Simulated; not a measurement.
Pd V, configuration [Kr] 4d6.

Calculated with a radial shooting solver on a logarithmic mesh with Libxc functionals: non-relativistic Kohn-Sham, PBE, spin-polarised, spherical densities, point nucleus; open shells are filled with parallel spins first (spin-orbit coupling, left out, can overturn this in heavy ions); relativity is left out, which matters for an element this heavy.

Energy parts (eV):
part                       energy
total                 -134307.050
kinetic                134252.334
electron-nucleus      -317491.417
Hartree                 52713.834
exchange-correlation    -3781.801

Orbitals (lengths in bohr, moments of r in powers of bohr):
[
 {"orbital": "1s down", "occ.": "1", "eigenvalue (eV)": "-23494.20", "<1/r>": "45.48", "<r^4>": "5.443e-06"},
 {"orbital": "1s up", "occ.": "1", "eigenvalue (eV)": "-23494.20", "<1/r>": "45.48", "<r^4>": "5.443e-06"},
 {"orbital": "2s up", "occ.": "1", "eigenvalue (eV)": "-3414.074", "<1/r>": "10.33", "<r^4>": "0.001005"},
 {"orbital": "2s down", "occ.": "1", "eigenvalue (eV)": "-3413.196", "<1/r>": "10.33", "<r^4>": "0.001005"},
 {"orbital": "2p up", "occ.": "3", "eigenvalue (eV)": "-3175.118", "<1/r>": "10.33", "<r^4>": "0.0006658"},
 {"orbital": "2p down", "occ.": "3", "eigenvalue (eV)": "-3174.474", "<1/r>": "10.33", "<r^4>": "0.0006655"},
 {"orbital": "3s up", "occ.": "1", "eigenvalue (eV)": "-661.6114", "<1/r>": "3.659", "<r^4>": "0.04707"},
 {"orbital": "3s down", "occ.": "1", "eigenvalue (eV)": "-661.2038", "<1/r>": "3.659", "<r^4>": "0.04694"},
 {"orbital": "3p up", "occ.": "3", "eigenvalue (eV)": "-566.2348", "<1/r>": "3.574", "<r^4>": "0.04711"},
 {"orbital": "3p down", "occ.": "3", "eigenvalue (eV)": "-565.7559", "<1/r>": "3.574", "<r^4>": "0.04695"},
 {"orbital": "3d up", "occ.": "5", "eigenvalue (eV)": "-390.3607", "<1/r>": "3.418", "<r^4>": "0.04339"},
 {"orbital": "3d down", "occ.": "5", "eigenvalue (eV)": "-389.6007", "<1/r>": "3.418", "<r^4>": "0.04316"},
 {"orbital": "4s up", "occ.": "1", "eigenvalue (eV)": "-138.1137", "<1/r>": "1.421", "<r^4>": "1.607"},
 {"orbital": "4s down", "occ.": "1", "eigenvalue (eV)": "-134.5575", "<1/r>": "1.426", "<r^4>": "1.603"},
 {"orbital": "4p up", "occ.": "3", "eigenvalue (eV)": "-108.0914", "<1/r>": "1.315", "<r^4>": "2.181"},
 {"orbital": "4p down", "occ.": "3", "eigenvalue (eV)": "-104.4762", "<1/r>": "1.319", "<r^4>": "2.195"},
 {"orbital": "4d up", "occ.": "5", "eigenvalue (eV)": "-59.3524", "<1/r>": "1.064", "<r^4>": "5.380"},
 {"orbital": "4d down", "occ.": "1", "eigenvalue (eV)": "-55.8288", "<1/r>": "1.058", "<r^4>": "5.742"}
]

The highest occupied level is 4d down at -55.829 eV. Virial ratio -V/T = 2.00041. Summed over all electrons, <r^2> = 23.04 bohr^2, which gives a Langevin (diamagnetic) susceptibility term of -18.3 x 10^-6 cm^3/mol.

Time and hardware: the calculation behind this needed 0.16 s of wall time on one thread (processor not recorded).
